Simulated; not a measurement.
**Nudged elastic band run: CH$_{2}$AlNO**

The input (input.yaml):

```yaml
crystal:
  periodic: [false, false, false]
  atoms:
    - { symbol: "N", position_ang: [1.109329, -0.892015, -1.076706] }
    - { symbol: C, position_ang: [0.363189, -0.309415, -0.27157] }
    - { symbol: O, position_ang: [0.302133, -0.539689, 1.088565] }
    - { symbol: Al, position_ang: [-0.856516, 0.706192, 0.750279] }
    - { symbol: H, position_ang: [0.969997, -0.549357, -2.016183] }
    - { symbol: H, position_ang: [-1.888133, 1.584284, 1.525616] }
basis:
  gaussian: { orbitals: "6-31G*" }
hamiltonian:
  xc: { name: BHLYP }
neb:
  order_check: false
  images: 3
  f_tol: 0.05
  max_iterations: 60
  initial_path: idpp
  climbing: false
  final_atoms:
    - { symbol: "N", position_ang: [0.77245321, -0.45268875, -1.53663426] }
    - { symbol: C, position_ang: [0.18184131, -0.07446234, -0.51193311] }
    - { symbol: O, position_ang: [0.32929225, -0.50867866, 0.81751069] }
    - { symbol: Al, position_ang: [-0.88681371, 0.72722226, 0.79524699] }
    - { symbol: H, position_ang: [1.44905261, -1.18299676, -1.32184067] }
    - { symbol: H, position_ang: [-1.84582667, 1.49160425, 1.75765137] }
```

Launched with:

```bash
$ dft run input.yaml --threads 1 --pin off --max-ram 2048MiB --backend cpu --events-out ev --progress --plain --runs-dir out
```

Output, in part (warnings, iteration lines, the closing report on the highest movable image, with atoms numbered from 0):

```
NEB end point (image 0): max|allowed force component| = 1.042e-2 eV/Å (the criterion of neb.relax_end_points is 1.000e-2)
NEB end point (image 4): max|allowed force component| = 1.040e-2 eV/Å (the criterion of neb.relax_end_points is 1.000e-2)
NEB iter   1: max|band force component| = 2.262e0 eV/Å  barrier→ = 1.3815 eV  barrier← = 1.3731 eV  Δτ_max = 0.0783 Å  (141 SCF iters)
NEB iter   2: max|band force component| = 1.494e0 eV/Å  barrier→ = 1.2209 eV  barrier← = 1.2125 eV  Δτ_max = 0.1337 Å  (102 SCF iters)
NEB iter   3: max|band force component| = 6.433e-1 eV/Å  barrier→ = 1.0091 eV  barrier← = 1.0007 eV  Δτ_max = 0.1078 Å  (99 SCF iters)
NEB iter   4: max|band force component| = 3.468e-1 eV/Å  barrier→ = 0.9325 eV  barrier← = 0.9241 eV  Δτ_max = 0.0710 Å  (102 SCF iters)
NEB iter   5: max|band force component| = 2.093e-1 eV/Å  barrier→ = 0.9161 eV  barrier← = 0.9077 eV  Δτ_max = 0.0550 Å  (100 SCF iters)
NEB iter   6: max|band force component| = 2.131e-1 eV/Å  barrier→ = 0.9093 eV  barrier← = 0.9009 eV  Δτ_max = 0.0273 Å  (102 SCF iters)
NEB iter   7: max|band force component| = 1.679e-1 eV/Å  barrier→ = 0.9045 eV  barrier← = 0.8961 eV  Δτ_max = 0.0273 Å  (100 SCF iters)
NEB iter   8: max|band force component| = 8.144e-2 eV/Å  barrier→ = 0.9021 eV  barrier← = 0.8937 eV  Δτ_max = 0.0272 Å  (100 SCF iters)
NEB iter   9: max|band force component| = 6.524e-2 eV/Å  barrier→ = 0.9048 eV  barrier← = 0.8964 eV  Δτ_max = 0.0257 Å  (99 SCF iters)
NEB iter  10: max|band force component| = 1.104e-1 eV/Å  barrier→ = 0.9070 eV  barrier← = 0.8986 eV  Δτ_max = 0.0129 Å  (102 SCF iters)
NEB iter  11: max|band force component| = 5.696e-2 eV/Å  barrier→ = 0.9075 eV  barrier← = 0.8991 eV  Δτ_max = 0.0128 Å  (87 SCF iters)
NEB iter  12: max|band force component| = 4.514e-2 eV/Å  barrier→ = 0.9063 eV  barrier← = 0.8979 eV  Δτ_max = 0.0000 Å  (176 SCF iters)
Total energy: -11198.13443280 eV, -411.5238500372 hartree
Atom 0 at     0.845727    -0.714195    -1.261306 Å, force     0.152378    -0.092728     0.148003 eV/Å
Atom 1 at     0.230140    -0.198402    -0.370704 Å, force     0.076337    -0.041221     0.037196 eV/Å
Atom 2 at     0.481467    -0.208647     0.995793 Å, force    -0.028854     0.023260     0.020766 eV/Å
Atom 3 at    -0.964091     0.747135     0.818156 Å, force    -0.033979     0.015022    -0.033458 eV/Å
Atom 4 at     1.296547    -1.117607    -2.034510 Å, force    -0.154020     0.088842    -0.153039 eV/Å
Atom 5 at    -1.889790     1.491716     1.852572 Å, force    -0.011861     0.006824    -0.019468 eV/Å
Dipole moment:    -0.350636     0.213484    -0.171794 e Å
```

It converged. No image climbed, so the highest image needn't sit at the top of the path. So few images can step over the top or miss a turn of the path.

Final band (atoms are numbered from 1 in the order of the input):

| image | path coordinate (Å) | energy (eV) | angle H5–N1–C2 (°) |
| --- | --- | --- | --- |
| 0 | 0.00 | 0.00 | 111 |
| 1 | 0.45 | 0.22 | 129 |
| 2 | 0.91 | 0.91 | 176 |
| 3 | 1.36 | 0.33 | 135 |
| 4 | 1.82 | 0.01 | 111 |

Run time: 88 s on 1 thread of Intel(R) Xeon(R) 6975P-C (Granite Rapids), on a shared host, peak memory 0.14 GiB.
